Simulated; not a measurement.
The gradient vanishes at this geometry of [Si(OH)4]+.

```xyz
9

O      0.7084     1.2249    -0.8426
Si     0.1365     0.0233     0.0046
O     -1.2380     0.4675     0.8592
O     -0.9545    -0.8412    -0.9331
O      1.0172    -0.9308     0.9007
H      1.4592     1.7938    -0.6556
H     -1.6003    -0.1404     1.5295
H     -1.4529    -0.3800    -1.6325
H      1.9244    -1.2170     0.7696
```
Charge +1, spin multiplicity 2.

Problem. Is this stationary point a minimum or a saddle point for PBE0/def2-TZVP, unrestricted as run? Give the evidence from the Hessian.

Solution. Minimum. Modes (cm⁻¹): 206, 234, 254, 291, 299, 325, 328, 450, 615, 620, 666, 680, 775, 815, 818, 1046, 1143, 3710, 3733, 3901, 3910. At this point <S²> = 0.76.
